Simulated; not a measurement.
Values are calculated unless marked as measured or tabulated.
Species: Pa18+. Configuration: [Xe] 4f14 5d5.

Code: a radial shooting solver on a logarithmic mesh with Libxc functionals. Model: scalar-relativistic Kohn-Sham, LDA (Slater exchange, Perdew-Wang correlation), spin-unpolarised, spherical densities, point nucleus.

Energy parts (hartree):
| part | energy |
|---|---|
| total | -27085.0119 |
| kinetic | 31758.8222 |
| electron-nucleus | -67519.0855 |
| Hartree | 9110.3682 |
| exchange-correlation | -435.1169 |

Orbitals (lengths in bohr, moments of r in powers of bohr; <r^-3> diverges for s and p1/2):
orbital  occ.  eigenvalue (hartree)  <r^-3>      <r>  <1/r>
1s          2             -4165.156       -  0.01387  120.6
2s          2             -786.5439       -  0.05824  28.39
2p          6             -657.9807   45360  0.05413  23.81
3s          2             -207.7263       -   0.1502  10.47
3p          6             -171.9521   10960   0.1543  9.182
3d         10             -140.4765    1230   0.1402  8.533
4s          2             -62.21288       -   0.3253  4.575
4p          6             -50.49323    2883   0.3498  4.034
4d         10             -38.56175   295.0   0.3626  3.650
4f         14             -25.85483   65.98   0.3582  3.314
5s          2             -23.25090       -   0.6625  2.118
5p          6             -19.42793   753.9   0.7317  1.865
5d          5             -15.25812   70.21   0.8175  1.625
6s          0             -11.80542       -    1.199  1.146
6p          0             -10.29426   276.9    1.317  1.033

The highest occupied level is 5d at -415.19 eV. Summed over all electrons, <r^2> = 13.48 bohr^2, which gives a Langevin (diamagnetic) susceptibility term of -10.7 x 10^-6 cm^3/mol. For comparison, the ionisation energy in NIST's Atomic Spectra Database is 423 eV (theoretical). In exact Kohn-Sham theory the highest level is minus the ionisation energy, but local and semilocal functionals leave it too shallow, through self-interaction and a potential that decays too fast; potentials with the right tail come closer.

Beside tabulated values, note that spin-unpolarised runs miss the spin-polarisation part of the exchange energy of open shells, and scalar-relativistic runs lack spin-orbit coupling.

The calculation behind this took 0.15 s (wall time) on one thread (processor not recorded).
